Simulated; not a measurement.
Consider the redistribution: `P[SiH2]CCl` + `C[Si](C)(O)Cl` → `C[Si](C)(O)P` + `ClC[SiH2]Cl`.

Calculated with an electronic-structure code (gas phase, PBE0-D4/def2-TZVP geometries, no zero-point term in ΔE). CCSD(T)/CBS is the MP2 limit (def2-TZVPP, def2-QZVPP) plus CCSD(T) − MP2 in def2-TZVPP, frozen cores. Functionals use def2-TZVPP. B3LYP here is the variant with VWN-RPA as its local correlation; programs differ in this. Each species was taken in one conformer, which may not be the lowest.

`P[SiH2]CCl`:

Z-matrix (Å, degrees):
```
Si
C 1 1.889
P 1 2.247 2 114.4
H 1 1.490 2 107.6 3 -120.3
H 1 1.485 2 108.5 3 121.6
Cl 2 1.784 1 110.5 3 -61.5
H 2 1.091 1 111.0 3 179.4
H 2 1.090 1 111.8 3 58.3
H 3 1.420 1 93.1 2 44.3
H 3 1.422 1 93.3 2 -49.6
```

`C[Si](C)(O)Cl`:

Cartesian coordinates in Å:
```
C -1.000 -1.091 -0.635
Si -0.208 0.379 0.174
C 1.570 0.125 0.610
O -0.271 1.717 -0.775
Cl -1.284 0.749 1.910
H -0.950 -1.966 0.017
H -2.053 -0.899 -0.857
H -0.490 -1.329 -1.572
H 1.689 -0.740 1.266
H 1.967 1.004 1.120
H 2.161 -0.044 -0.295
H -1.131 2.095 -0.964
```

`C[Si](C)(O)P`:

Cartesian coordinates in Å:
```
C -0.137 -0.904 1.330
Si 0.175 0.368 -0.004
C -1.322 0.506 -1.112
O 0.557 1.828 0.678
P 1.970 -0.083 -1.292
H -1.003 -0.629 1.940
H 0.728 -1.001 1.989
H -0.339 -1.884 0.891
H -2.210 0.780 -0.534
H -1.531 -0.445 -1.611
H -1.169 1.267 -1.880
H 0.019 2.128 1.412
H 1.500 -1.389 -1.604
H 2.761 -0.540 -0.203
```

`ClC[SiH2]Cl`:

Z-matrix (Å, degrees):
```
C
Si 1 1.873
Cl 1 1.787 2 106.4
H 1 1.090 2 112.5 3 -118.2
H 1 1.090 2 112.5 3 118.2
Cl 2 2.058 1 108.5 3 -180.0
H 2 1.479 1 109.9 3 -61.5
H 2 1.479 1 109.9 3 61.5
```

| level | ΔE (eV) |
| --- | --- |
| LDA (SPW92) | 0.30 |
| B3LYP | 0.25 |
| r2SCAN0 | 0.28 |
| HF/def2-SVP | 0.29 |
| CCSD/def2-SVP | 0.30 |
| CCSD/def2-TZVPP | 0.25 |
| HF/CBS(def2) | 0.24 |
| MP2/CBS(def2) | 0.25 |

Task: What does CCSD(T)/CBS give? (Best estimate.)

Result: Computed: +0.25 eV. The listed levels differ from it by 0.05, 0.00, 0.03, 0.04, 0.05, 0.00, -0.01, 0.00 eV.

Largest T1 diagnostic among the species: 0.012.

Leaving LDA and LC-ωPBE aside and taking each functional with its dispersion term where it has one, the values, not all of them listed here, spread over 0.05 eV, from B2PLYP to B97M-V. LDA lies +0.04 eV from PBE without D4. At CCSD(T), def2-SVP lies +0.04 eV from the extrapolated value and def2-TZVPP +0.00 eV.

CCSD(T)/CBS has its own doubt, a few kJ/mol and more with outer-core shells, so smaller differences from it don't rank the levels.

Wall times of runs on species here (8 to 14 atoms): LC-wPBE/def2-TZVPP single point (4 runs), 2.8 to 6.5 s each; PBE0-D4/def2-TZVPP single point (4 runs), 3.4 to 7.5 s each; B97M-V/def2-TZVPP single point (4 runs), 9.5 to 17 s each; MP2/def2-QZVPP single point (4 runs), 20 to 39 s each; PBE0-D4/def2-TZVP vibrational analysis (4 runs), 2.6 to 4 min each; CCSD(T)/def2-TZVPP single point (4 runs), 1.7 to 14 min each. They ran on 2 to 4 threads of various Arm Neoverse and Intel Xeon processors. The hosts were shared, so the times are rough. The program was a development build.
